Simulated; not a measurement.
Ionisation of the curium ion Cm+, [Rn] 5f7 7s2, to [Rn] 5f8 as the strength of local exchange is varied. All-electron calculation, scalar-relativistic Kohn-Sham, Slater X-alpha exchange (alpha = 2/3 is LDA exchange), no correlation, spin-polarised, spherical densities, point nucleus; open shells are filled with parallel spins first (spin-orbit coupling, left out, can overturn this in heavy ions). Program: a radial shooting solver on a logarithmic mesh with Libxc functionals.

alpha  E(Cm+) (hartree)  exchange (hartree)  IE (eV)  -e of the level emptied (eV)  <r> of it (bohr)
0.599       -31150.6360           -434.7419   12.343                    9.021 (7s)             3.632
0.633       -31175.5418           -459.8001   12.216                    9.228 (7s)             3.608
0.667       -31200.4683           -484.8990   12.079                    9.439 (7s)             3.584
0.869       -31348.9872           -634.8531   11.083                   10.748 (7s)             3.446

NIST Atomic Spectra Database: 12.4 +/- 0.4 eV (semi-empirical). The central value is not met in this range of alpha. Open shells are spherical and high-spin; term and fine-structure splittings are not resolved. Spin-orbit splitting is averaged out at the scalar-relativistic level.

Timing: 8 timed runs behind this took 0.33 to 0.39 s of wall time each (median 0.37 s), on one thread (processor not recorded).
